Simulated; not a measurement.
Results of a calculation; reference values are marked as such.
Q: Species: Cm3+. Configuration: [Rn] 5f7. Level of theory: scalar-relativistic Kohn-Sham, r2SCAN, spin-unpolarised, spherical densities, finite nucleus; meta-GGA in the generalised Kohn-Sham scheme; Fermi nuclear charge, rms radius 5.8153 fm (a radial shooting solver on a logarithmic mesh with Libxc functionals). Some entries of the table are withheld. Estimate them.

| orbital | occ. | eigenvalue (Ry) | <r^2> (bohr^2) |
|---|---|---|---|
| 1s | 2 | -9471.599 | 0.0002317 |
| 2s | 2 | -1804.936 | (1) |
| 2p | 6 | (2) | 0.003149 |
| 3s | 2 | -464.6613 | 0.02202 |
| 3p | 6 | -374.2783 | 0.02403 |
| 3d | 10 | (3) | 0.02011 |
| 4s | 2 | -123.5025 | 0.1007 |
| 4p | 6 | -93.93341 | 0.1187 |
| 4d | 10 | -65.75295 | 0.1289 |
| 4f | 14 | -36.58967 | 0.1251 |
| 5s | 2 | -29.57816 | 0.4228 |
| 5p | 6 | -20.27848 | 0.5391 |
| 5d | 10 | -10.82568 | (4) |
| 6s | 2 | -5.96258 | 2.026 |
| 6p | 6 | -3.70402 | 3.037 |
| 5f | 7 | -2.23868 | 1.730 |

A: 
(1) 2s <r^2> (bohr^2): 0.003440
(2) 2p eigenvalue (Ry): -1477.104
(3) 3d eigenvalue (Ry): -300.5965
(4) 5d <r^2> (bohr^2): 0.7359

Cost: the calculation behind this needed 0.22 s of wall time on one thread (processor not recorded).
